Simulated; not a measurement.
`CO[SiH2]BO` + `O=CCO` → `OB[SiH3]` + `COC(O)C=O`  (formal exchange of groups at the Si–O bond)

Computed with an electronic-structure code on PBE0-D4/def2-TZVP structures; ΔE is electronic, products minus reactants. CBS: MP2 limit from def2 TZ/QZ plus the TZ coupled-cluster correction, frozen cores. Functionals use def2-TZVPP. Each species was taken in one conformer, which may not be the lowest.

`CO[SiH2]BO`:

Cartesian coordinates in Å:
```
C -0.848 -0.499 1.760
O -0.464 0.096 0.543
Si 0.728 -0.509 -0.447
B 0.673 0.868 -1.933
O -0.235 1.850 -1.770
H -1.641 0.103 2.207
H -0.008 -0.545 2.463
H -1.228 -1.515 1.603
H 2.019 -0.593 0.302
H 0.390 -1.907 -0.856
H 1.345 0.908 -2.925
H -0.732 1.743 -0.948
```

`O=CCO`:

Z-matrix (Å, degrees):
```
C
C 1 1.497
O 1 1.387 2 112.2
H 1 1.102 2 107.6 3 -123.1
H 1 1.102 2 107.5 3 123.1
O 2 1.203 1 121.7 3 -0.0
H 2 1.108 1 116.7 3 180.0
H 3 0.969 1 105.9 2 0.1
```

`OB[SiH3]`:

Z-matrix (Å, degrees):
```
Si
B 1 2.027
H 1 1.492 2 109.6
H 1 1.488 2 113.7 3 -121.5
H 1 1.492 2 109.6 3 117.0
O 2 1.350 1 119.4 3 121.3
H 2 1.206 1 121.4 3 -58.6
H 6 0.962 2 113.7 1 -180.0
```

`COC(O)C=O`:

Cartesian coordinates in Å:
```
C -1.677 -0.383 0.624
O -0.719 0.481 0.050
C 0.476 -0.161 -0.273
O 1.184 -0.627 0.815
C 1.271 0.895 -1.026
O 2.342 1.267 -0.636
H -2.572 0.211 0.806
H -1.317 -0.800 1.568
H -1.922 -1.204 -0.062
H 0.268 -1.019 -0.935
H 1.880 0.023 0.995
H 0.788 1.318 -1.926
```

Task: Is it downhill or uphill in electronic energy at CCSD(T)/CBS, and by how much? (An estimate is asked.)

Result: the program gave: Uphill: ΔE = +1.36 eV.

Task: What do these levels give: PBE-D4, ωB97X-V, B2PLYP, PBE, PBE0, HF/def2-TZVPP, CCSD/def2-TZVPP, CCSD(T)/def2-TZVPP, HF/def2-QZVPP, MP2/def2-QZVPP, HF/CBS(def2), CCSD/CBS(def2)? (An estimate is asked.)

Result: the program gave: PBE-D4 1.30, ωB97X-V 1.30, B2PLYP 1.37, PBE 1.29, PBE0 1.31, HF/def2-TZVPP 1.34, CCSD/def2-TZVPP 1.32, CCSD(T)/def2-TZVPP 1.30, HF/def2-QZVPP 1.36, MP2/def2-QZVPP 1.43, HF/CBS(def2) 1.36, CCSD/CBS(def2) 1.38 eV.

Largest T1 diagnostic among the species: 0.014.

Wall times of runs on species here (8 to 12 atoms): PBE-D4/def2-TZVPP single point (4 runs), 1.8 to 3 s each on 2 to 4 threads; PBE0-D4/def2-TZVPP single point (4 runs), 1.9 to 3.1 s each on 2 to 4 threads; wB97X-V/def2-TZVPP single point (4 runs), 6 to 8 s each on 2 to 4 threads; PBE0-D4/def2-TZVP relaxation (4 runs), 19 to 41 s each on 2 to 4 threads; PBE0-D4/def2-TZVP vibrational analysis (2 runs), 57 to 70 s each on 2 threads; CCSD(T)/def2-TZVPP single point (4 runs), 23 s to 5.2 min each on 2 to 4 threads. They ran on Arm Neoverse V1 or Arm Neoverse V2. The hosts were shared, so the times are rough. The program was a development build.
